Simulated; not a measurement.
Stepwise reaction of `CB(O[SiH3])O[SiH3]` with hydrogen chloride, as a gas-phase model of exchange steps in deposition or etching. ΔE in kJ/mol.

Calculated with an electronic-structure code (gas phase, PBE0-D4/def2-TZVP geometries, no zero-point term in ΔE). CBS: MP2 limit from def2 TZ/QZ plus the TZ coupled-cluster correction, frozen cores. This one scheme is used for every species. DFT in def2-TZVPP. B3LYP here is the variant with VWN-RPA as its local correlation; programs differ in this. Each species was taken in one conformer, which may not be the lowest.

```
step                                                  reaction  PBE-D4  B3LYP-D4  ωB97M-V  CCSD(T)/CBS
   1  `CB(O[SiH3])O[SiH3]` + HCl → `CB(Cl)O[SiH3]` + `O[SiH3]`    24.0      35.7     30.0         30.2
```

Q: Give the row of step 2, `CB(Cl)O[SiH3]` + HCl → `CB(Cl)Cl` + `O[SiH3]`. (An estimate is asked.)

A: The calculation gave: 
```tsv
step	reaction	PBE-D4	B3LYP-D4	ωB97M-V	CCSD(T)/CBS
2	`CB(Cl)O[SiH3]` + HCl → `CB(Cl)Cl` + `O[SiH3]`	46.5	57.3	54.3	54.9
```

Q: By hand: ΔE of the 2 steps together at CCSD(T)/CBS.

A: (30.2) + (54.9) = 85.1 kJ/mol, or 42.5 kJ/mol a step.

In ΔE each step is higher than the one before. All are uphill at CCSD(T)/CBS. PBE-D4 differs from CCSD(T)/CBS by -8.4 to -6.2 kJ/mol a step. Isolated molecules leave out the surface, adducts and barriers. Largest T1 diagnostic: 0.012.

Wall times of runs on species here (2 to 15 atoms): PBE-D4/def2-TZVPP single point (5 runs), 0.25 to 7 s each on 2 to 4 threads, plus one NVIDIA H100 GPU for one of the runs; PBE0-D4/def2-TZVP relaxation (5 runs), 0.65 to 55 s each on 2 to 4 threads, plus one NVIDIA H100 GPU for one of the runs. They ran on AMD EPYC 7R13 or Arm Neoverse V1 (where recorded). Some hosts and some GPUs were shared, and the program was a development build.
